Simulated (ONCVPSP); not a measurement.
Building the ONCV potential for ytterbium (PBE, scalar-relativistic).

ONCVPSP 4.0.1 input, shortened (lines: element, Z, core and valence counts, functional; n l f; lmax; l rc ep ncon nbas qcut; lloc lpopt rc5 dvloc0; l nproj debl; icmod fcfact rcfact), PBE, scalar-relativistic:

```
  Yb 70.00   10    4        4      upf
    1    0    2.00
    2    0    2.00
    2    1    6.00
    3    0    2.00
    3    1    6.00
    3    2   10.00
    4    0    2.00
    4    1    6.00
    4    2   10.00
    4    3   14.00
    5    0    2.00
    5    1    6.00
    5    2    1.00
    6    0    1.00
    2
    0    2.15    0.00    5    8    6.00
    1    1.65    0.00    4    7    5.10
    2    4.00    0.00    4    8    4.00
    4    4    1.65    4.00
    0    2    1.60
    1    2    3.70
    2    2    2.20
    0    0.00    0.00
```

All-electron outer shells of the reference configuration (PBE, scalar-relativistic, ld1.x):

| shell | level (eV) | outermost node (bohr) | outermost maximum (bohr) |
| --- | --- | --- | --- |
| 5s | -54.64 | 0.58 | 1.07 |
| 5p | -27.19 | 0.62 | 1.24 |
| 6s | -3.99 | 1.47 | 3.28 |
| 4f | -2.80 | – | 0.49 |
| 5d | -0.72 | 0.70 | 2.17 |

**Question.** Does this generation succeed?

**Answer.** No. ONCVPSP 4.0.1 stopped with "sratom123: lschfb convergence ERROR n,l,iter= 4 3 2": the all-electron bound-state solver failed for one shell.

The ONCVPSP run behind this lasted 0.03 s of wall time on one thread (processor not recorded).
